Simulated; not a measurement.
Reactions of Ge5H12 (`[GeH3][GeH2][GeH2][GeH2][GeH3]`).

Program: an electronic-structure code. Geometries: PBE0-D4/def2-TZVP. ΔE: electronic, gas phase. CCSD(T)/CBS adds triple-zeta CCSD(T) − MP2 to the extrapolated MP2 energy (def2 sets, frozen cores). This one scheme is used for every species. For As, Ge outer-core shells are correlated without core-valence functions, which leaves a few kJ/mol of doubt a bond. Scalar relativity is left out up to krypton. One conformer a species, not always the lowest.

Problem. Order these by ΔE at CCSD(T)/CBS, lowest first. (An estimate is asked.)
A. `[GeH3][GeH2][GeH2][GeH2][GeH3]` + `CBS` → `CB[S][GeH3]` + `[GeH3][GeH2][GeH2][GeH3]`
B. `[GeH3][GeH2][GeH2][GeH2][GeH3]` + `O[AsH2]` → `O[AsH][GeH3]` + `[GeH3][GeH2][GeH2][GeH3]`
C. `[GeH3][GeH2][GeH2][GeH2][GeH3]` + SiH₄ → `[SiH3][GeH2][GeH2][GeH3]` + `[GeH3][GeH3]`
D. `[GeH3][GeH2][GeH2][GeH2][GeH3]` + `O[SiH](F)S` → `O[SiH](F)[S][GeH3]` + `[GeH3][GeH2][GeH2][GeH3]`

Solution. D (-8.1 kJ/mol), A (+0.6 kJ/mol), B (+9.8 kJ/mol), C (+25.5 kJ/mol).

Largest T1 diagnostic: 0.013, for `CBS`.

Wall-clock times of runs on species here: PBE0-D4/def2-TZVP vibrational analysis (9 runs), 9 s to 2.9 min each. They ran on 2 to 4 threads of various Arm Neoverse and Intel Xeon processors (where recorded), plus one NVIDIA H100 GPU for 2 of the runs. Some shared hosts and GPUs; development build.
